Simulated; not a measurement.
Species: Tl IV. Configuration: [Xe] 4f14 5d9.5 6s0.5 (fractional occupations, a model configuration). Method: Dirac Kohn-Sham, PBEsol, spin-unpolarised, spherical densities, finite nucleus; open shells are shared between the two j in proportion to 2j + 1; Fermi nuclear charge, rms radius 5.4759 fm; computed with a radial shooting solver on a logarithmic mesh with Libxc functionals.

X-ray form factor f0, the Fourier transform of the density (f0(0) = 78):

sin(theta)/lambda (1/angstrom),f0 (electrons)
0.05,77.299
0.1,75.312
0.15,72.340
0.2,68.764
0.25,64.937
0.3,61.125
0.4,54.125
0.5,48.253
0.6,43.395
0.8,35.719
1,29.677
1.25,23.808
1.5,19.680
2,15.140

Timing: the calculation behind this took 0.23 s on one thread (processor not recorded).
